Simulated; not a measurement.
Species: No13+. Configuration: [Hg] 5f7 6p2 (the NIST ground configuration). Method: Dirac Kohn-Sham, PBE, spin-unpolarised, spherical densities, finite nucleus; open shells are shared between the two j in proportion to 2j + 1; Fermi nuclear charge, rms radius 5.9 fm (estimated from 0.836 A^(1/3) + 0.57 fm); computed with a radial shooting solver on a logarithmic mesh with Libxc functionals.

Radial electron density D(r) = 4 pi r^2 rho(r):

r (bohr)   D(r) (e/bohr)
0.0005693          20.71
0.0006575          24.83
0.0007532          29.36
0.0008699          34.92
0.001005           41.34
0.00116            48.70
0.00134            57.06
0.001535           65.89
0.001773           76.21
0.002048           87.46
0.002365           99.48
0.002731           112.0
0.003154           124.7
0.003613           136.3
0.004173           147.6
0.004819           157.2
0.005566           164.4
0.006428           168.6
0.007364           169.4
0.008505           167.0
0.009822           161.8
0.01134            155.1
0.0131             149.1
0.01501            145.9
0.01733            147.4
0.02002            155.1
0.02312            168.1
0.0267             183.6
0.03059            196.2
0.03533            202.4
0.0408             198.6
0.04712            186.4
0.05441            172.4
0.06284            165.6
0.072              171.0
0.08315            186.3
0.09603            199.8
0.1109             198.0
0.1281             177.1
0.1467             150.5
0.1695             133.0
0.1957             135.8
0.226              148.5
0.261              150.1
0.2991             131.2
0.3454             98.09
0.3989             69.76
0.4606             56.70
0.532              54.29
0.6095             52.19
0.7039             44.96
0.8129             34.27
0.9388             23.82
1.084              15.39
1.252              9.033
1.435              4.761
1.657              1.977
1.913             0.6344
2.21              0.1491
2.552            0.02420
2.924           0.002941
3.377          0.0001969

D(r) has 4 maxima, at r = 0.00713, 0.0359, 0.102, 0.247 bohr, and minima at 0.0155, 0.0633, 0.178 bohr, inside which lie 2.13, 10.75, 30.25 electrons.

Cost: the calculation behind this took 0.18 s of wall time on one thread (processor not recorded).
